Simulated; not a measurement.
Reaction (cleavage of the Si–Sn bond): `C[SiH](O)[SnH3]` + `C=C[SiH](O)O` → `C=C[Si@@H](O)O[Si@@H](C)O` + `[SnH4]`

Isolated molecules relaxed with PBE0-D4/def2-TZVP; ΔE leaves out vibrations. CBS: MP2 limit from def2 TZ/QZ plus the TZ coupled-cluster correction, frozen cores. DFT in def2-TZVPP. Elements past krypton have def2 core potentials. For Sn outer-core shells are correlated without core-valence functions, which leaves a few kJ/mol of doubt a bond. One conformer a species, not always the lowest.

CCSD(T)/CBS gives -1.20 eV.

Another level gave -1.29 eV. Which?
A. r2SCAN-D4/def2-TZVPP
B. ωB97M-V/def2-TZVPP
C. HF/def2-TZVPP
D. PBE0-D4/def2-TZVPP

B. ωB97M-V -1.29, r2SCAN-D4 -1.23, HF/def2-TZVPP -1.47, PBE0-D4 -1.12 eV.

Largest T1 diagnostic among the species: 0.013.

From PBE to PBE0 (25 % exact exchange), in def2-TZVPP and without D4, ΔE moves by −0.10 eV. In def2-TZVPP, CCSD(T) changes the Hartree–Fock value by +0.19 eV (the triples alone add +0.02 eV) and MP2 changes it by +0.20 eV.

CCSD(T)/CBS has its own doubt, a few kJ/mol and more with outer-core shells, so smaller differences from it don't rank the levels.

Wall times of runs on species here: CCSD(T)/def2-TZVPP single point (4 runs), 4.3 s to 4.8 min each. They ran on 2 to 4 threads of various AMD EPYC and Arm Neoverse processors (where recorded), plus one NVIDIA H100 GPU for one of the runs. Some shared hosts and GPUs; development build.
